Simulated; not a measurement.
A set of 12 reactions (redistribution), with CCSD(T)/CBS values in kJ/mol:

```json
{"reaction": "`[PH2][GaH2]` + `[CH3][Zn][CH2]O` → `[CH3][Zn][PH2]` + `O[CH2][GaH2]`", "ΔE": "-16.7"}
{"reaction": "`C[CH](C)[MgH]` + `[NH2][AlH][CH2]Cl` → `C[CH](C)[Mg][NH2]` + `[AlH2][CH2]Cl`", "ΔE": "44.5"}
{"reaction": "`[SiH3][SiH2][SiH2][SiH2][GeH2][SiH3]` + `[GeH3][SiH2][GeH3]` → `[SiH3][GeH2][SiH3]` + `[SiH3][SiH2][SiH2][GeH2][SiH2][GeH3]`", "ΔE": "-15.3"}
{"reaction": "`[Cl][Sc]([Cl])[Cl]` + `CN([SiH3])[SiH2]O` → `[OH][Sc]([Cl])[Cl]` + `CN([SiH3])[SiH2]Cl`", "ΔE": "22.5"}
{"reaction": "`C[SiH]1C=N1` + `C=N[SiH](N)[SiH3]` → `N[SiH]1C=N1` + `C=N[SiH](C)[SiH3]`", "ΔE": "-2.1"}
{"reaction": "`O[SiH](O)[O][GeH3]` + `C=C(F)[SiH3]` → `C=C(F)[SiH](O)O` + `[SiH3][O][GeH3]`", "ΔE": "31.1"}
{"reaction": "`O[SiH](O)C#[C][GeH3]` + `[GeH2]` → `O[SiH2]C#[C][GeH3]` + `[OH][GeH]`", "ΔE": "23.9"}
{"reaction": "`S[SiH2]CCl` + `[SH][Ge]([Cl])([Cl])[Cl]` → `ClC[SiH2]Cl` + `[SH][Ge]([SH])([Cl])[Cl]`", "ΔE": "-22.4"}
{"reaction": "`[CH3][GaH][CH2]Br` + `OBCl` → `[CH3][GaH][Cl]` + `OBCBr`", "ΔE": "-47.0"}
{"reaction": "`C#CBCO` + `F[SiH2]NP` → `C#CBP` + `OCN[SiH2]F`", "ΔE": "-4.7"}
{"reaction": "`C[Se][Zr]([F])([F])[N](C)C` + `CC(C)(C)[N]=[V]([OH])([Cl])[Cl]` → `C[Se][Zr]([F])([F])[Cl]` + `C[N](C)[V]([OH])([Cl])=[N]C(C)(C)C`", "ΔE": "-39.5"}
{"reaction": "`CB(S)O[SiH3]` + `[CH3][SbH][NH2]` → `[NH2][SbH][SiH3]` + `COB(C)S`", "ΔE": "133.4"}
```

Computed with an electronic-structure code on PBE0-D4/def2-TZVP structures; ΔE is electronic, products minus reactants. CCSD(T)/CBS is the MP2 limit (def2-TZVPP, def2-QZVPP) plus CCSD(T) − MP2 in def2-TZVPP, frozen cores. This one scheme is used for every species. Functionals use def2-TZVPP. B3LYP here is the variant with VWN-RPA as its local correlation; programs differ in this. Elements past krypton have def2 core potentials. For Br, Ga, Ge, Mg, Sb, Sc, Se, V, Zr outer-core shells are correlated without core-valence functions, which leaves a few kJ/mol of doubt a bond. Scalar relativity is left out up to krypton. Each species was taken in one conformer, which may not be the lowest. Close contacts that the SMILES don't draw, and that count in the energies: Cl···Al 2.70 Å in `[NH2][AlH][CH2]Cl`; Br···Ga 2.83 Å in `[CH3][GaH][CH2]Br`; H···Zr 2.72 Å in `C[Se][Zr]([F])([F])[Cl]`.

(1) Give the mean, mean absolute and largest difference (level minus CCSD(T)/CBS, kJ/mol) for: PBE-D4, r2SCAN-D4, PBE0-D4, B3LYP-D4, ωB97X-V, ωB97M-V, r2SCAN, PBE0, B3LYP, CCSD(T)/def2-TZVPP, HF/def2-QZVPP, SCS-MP2/def2-QZVPP, HF/CBS(def2), MP2/CBS(def2). (An estimate is asked.)

The largest T1 diagnostic in the set is 0.025, for `CC(C)(C)[N]=[V]([OH])([Cl])[Cl]` (customary mark 0.02).

CCSD(T)/CBS is a level of theory with its own doubt, and the functionals carry their triple-zeta basis error, so these figures describe this set and don't rank the functionals.

Answers

(1) The calculation gave: 
```
             level  mean  mean absolute  largest
            PBE-D4  -1.0            8.2    -27.5
         r2SCAN-D4   0.9            5.1     11.6
           PBE0-D4  -0.1            5.5    -19.9
          B3LYP-D4   0.8            4.3     14.2
           ωB97X-V   0.1            3.9      9.4
           ωB97M-V   1.4            3.2      9.0
            r2SCAN   0.8            5.3     10.9
              PBE0  -0.4            5.7    -20.3
             B3LYP   0.1            4.9     14.2
CCSD(T)/def2-TZVPP   1.2            2.4      6.1
     HF/def2-QZVPP   3.0           10.3    -26.7
SCS-MP2/def2-QZVPP   0.5            2.9      8.9
      HF/CBS(def2)   3.1           10.4    -26.8
     MP2/CBS(def2)  -0.3            2.7      8.9
```

Wall times of runs on species here (3 to 27 atoms): PBE-D4/def2-TZVPP single point (48 runs), 0.6 to 15 s each on 2 to 11 threads, plus one NVIDIA H100 GPU for 8 of the runs; B3LYP-D4/def2-TZVPP single point (48 runs), 0.7 to 19 s each on 2 to 11 threads, plus one NVIDIA H100 GPU for 8 of the runs; CCSD(T)/def2-QZVPP single point (3 runs), 2 s to 4.8 min each on 2 threads, plus one NVIDIA H100 GPU for one of the runs; wB97M-V/def2-TZVPP single point (48 runs), 2 to 28 s each on 2 to 11 threads, plus one NVIDIA H100 GPU for 8 of the runs; PBE0-D4/def2-TZVP relaxation (48 runs), 2.7 s to 3 min each on 2 to 11 threads, plus one NVIDIA H100 GPU for 9 of the runs; PBE0-D4/def2-TZVP vibrational analysis (36 runs), 3 s to 5.2 min each on 2 to 4 threads, plus one NVIDIA H100 GPU for one of the runs. They ran on various AMD EPYC, Arm Neoverse and Intel Xeon processors (where recorded). Some hosts and some GPUs were shared, so the times are rough. The program was a development build.
